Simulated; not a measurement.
The numbers below are computed, except where a source is named.
Species: Tl4+. Configuration: [Xe] 4f14 5d8 5f1 (not the ground configuration).

Code: a radial shooting solver on a logarithmic mesh with Libxc functionals. Model: scalar-relativistic Kohn-Sham, revPBE, spin-unpolarised, spherical densities, point nucleus.

Energy parts (hartree):
total: -20240.8357
kinetic: 22807.2833
electron-nucleus: -50337.6807
Hartree: 7666.4367
exchange-correlation: -376.8750

Orbitals (lengths in bohr, moments of r in powers of bohr):
1s: occ. 2; eigenvalue (hartree) -3149.249; <r^4> 3.750e-07; <r^2> 0.0003685; <1/r> 99.55
2s: occ. 2; eigenvalue (hartree) -562.3592; <r^4> 0.00005442; <r^2> 0.005601; <1/r> 23.36
2p: occ. 6; eigenvalue (hartree) -483.8319; <r^4> 0.00004488; <r^2> 0.004755; <1/r> 20.59
3s: occ. 2; eigenvalue (hartree) -135.7451; <r^4> 0.001957; <r^2> 0.03605; <1/r> 8.656
3p: occ. 6; eigenvalue (hartree) -113.1496; <r^4> 0.002175; <r^2> 0.03727; <1/r> 7.850
3d: occ. 10; eigenvalue (hartree) -89.77981; <r^4> 0.001671; <r^2> 0.03087; <1/r> 7.374
4s: occ. 2; eigenvalue (hartree) -31.83924; <r^4> 0.04309; <r^2> 0.1729; <1/r> 3.721
4p: occ. 6; eigenvalue (hartree) -24.43405; <r^4> 0.05784; <r^2> 0.1980; <1/r> 3.349
4d: occ. 10; eigenvalue (hartree) -15.76395; <r^4> 0.07843; <r^2> 0.2231; <1/r> 3.009
4f: occ. 14; eigenvalue (hartree) -6.16828; <r^4> 0.1351; <r^2> 0.2617; <1/r> 2.608
5s: occ. 2; eigenvalue (hartree) -6.75559; <r^4> 1.039; <r^2> 0.8514; <1/r> 1.559
5p: occ. 6; eigenvalue (hartree) -4.71242; <r^4> 1.813; <r^2> 1.110; <1/r> 1.339
5d: occ. 8; eigenvalue (hartree) -2.38751; <r^4> 5.394; <r^2> 1.841; <1/r> 1.025
5f: occ. 1; eigenvalue (hartree) -0.75449; <r^4> 136.1; <r^2> 8.962; <1/r> 0.4500

The highest occupied level is 5f at -20.531 eV. The density falls to 0.001 e/bohr^3 at r = 3.83 bohr. Summed over all electrons, <r^2> = 40.13 bohr^2, which gives a Langevin (diamagnetic) susceptibility term of -31.8 x 10^-6 cm^3/mol.

The run behind this took 0.22 s of wall time on one thread (processor not recorded).
